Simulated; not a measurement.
One change: `FCOC(F)(F)F` becomes `[F][GeH2][O]C(F)(F)F`.

PBE0-D4/def2-TZVP geometries, multiplicity 1. Each molecule was computed in one conformer, which needn't be the lowest.

Scalar relativity is left out up to krypton.

```csv
property,`FCOC(F)(F)F`
size of the dipole moment (ωB97M-V/def2-TZVPP) / D,2.03
LUMO energy (B3LYP/def2-TZVPP) / eV,1.18
HOMO–LUMO gap (PBE/def2-TZVPP) / eV,9.20
size of the dipole moment (PBE/def2-TZVPP) / D,1.88
HOMO energy (PBE/def2-TZVPP) / eV,-8.50
HOMO energy (B3LYP/def2-TZVPP) / eV,-10.13
```

(1) Give the same properties after the change, and the shifts. (An estimate is asked.)

Answers

(1) The calculation gave: 
```csv
property,`[F][GeH2][O]C(F)(F)F`,shift
size of the dipole moment (ωB97M-V/def2-TZVPP) / D,3.28,1.25
LUMO energy (B3LYP/def2-TZVPP) / eV,-0.53,-1.71
HOMO–LUMO gap (PBE/def2-TZVPP) / eV,7.35,-1.85
size of the dipole moment (PBE/def2-TZVPP) / D,3.08,1.20
HOMO energy (PBE/def2-TZVPP) / eV,-8.48,0.02
HOMO energy (B3LYP/def2-TZVPP) / eV,-9.96,0.17
```

With PBE0 the HOMO rises by 0.15 eV and the LUMO falls by 1.82 eV, so the gap narrows by about 1.97 eV. PBE moves the HOMO by 0.02 eV and ωB97M-V by 0.27 eV. Dipoles are sizes alone; their direction can turn.

B3LYP here is the variant with VWN-RPA as its local correlation; programs differ in this.

Positive LUMOs are unbound, so they and the gaps depend on the basis.

Wall times of runs on species here (9 atoms): PBE0-D4/def2-TZVPP single point (2 runs), 2.6 to 9 s each on 2 to 4 threads; PBE0-D4/def2-TZVP vibrational analysis, 2.3 min on 4 threads. They ran on AMD EPYC 7R13 or Arm Neoverse V1. The hosts were shared with other jobs. The program was a development build.
